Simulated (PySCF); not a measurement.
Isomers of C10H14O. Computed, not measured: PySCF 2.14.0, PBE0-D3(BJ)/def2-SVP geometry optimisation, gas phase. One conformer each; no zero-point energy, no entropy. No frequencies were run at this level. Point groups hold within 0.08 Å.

Problem. Order them by energy at this level, lowest first, and give relative energies in kJ/mol.
A. `[CH3:1][C:2]1([CH3:3])[C@@H:4]2[CH2:5][CH:6]=[C:7]([CH:8]=[O:9])[C@H:10]1[CH2:11]2` with C6–C7–C8–O9 -177°
B. `[C@H]12C(=O)[C@@H]3C[C@@H](C[C@H](C2)C3)C1`

Solution. B (0.0), A (211.1).

As drawn, the higher has a four-membered ring, a C=C bond outside aromatic rings and a quaternary carbon, which the lower lacks.

| SMILES | E (Eh) | E rel (kJ/mol) | dipole (D) | point group | A, B, C (MHz) |
| --- | --- | --- | --- | --- | --- |
| O=C1[C@H]2C[C@@H]3C[C@@H](C[C@H]1C3)C2 | -463.90312 | 0.0 | 3.18 | C2v | 1701, 1231, 1228 |
| CC1(C)[C@@H]2CC=C(C=O)[C@H]1C2 | -463.82270 | 211.1 | 3.49 | C1 | 1671, 973.4, 844.1 |

Problem. How do the relative energies change in single points at PBE0/pcSseg-1 (no added dispersion term) on the same geometries?

Solution. 
| SMILES | PBE0-D3(BJ)/def2-SVP (kJ/mol) | PBE0/pcSseg-1 (kJ/mol) | shift |
| --- | --- | --- | --- |
| O=C1[C@H]2C[C@@H]3C[C@@H](C[C@H]1C3)C2 | 0.0 | 0.0 | 0.0 |
| CC1(C)[C@@H]2CC=C(C=O)[C@H]1C2 | 211.1 | 194.0 | -17.1 |

Each column counts from its own lowest isomer. The order is unchanged; the largest shift is 17.1 kJ/mol.

Wall times with 25 atoms in the input: PBE0/pcSseg-1 NMR shielding (2 runs), 22 to 64 s each; PBE0-D3(BJ)/def2-SVP geometry optimisation (2 runs), 73 s to 4.4 min each. They ran on 1 to 2 threads of AMD EPYC 9R45 or Intel Xeon Platinum 8488C. Each time covers all that its run computed. The hosts were shared, so the times are rough.
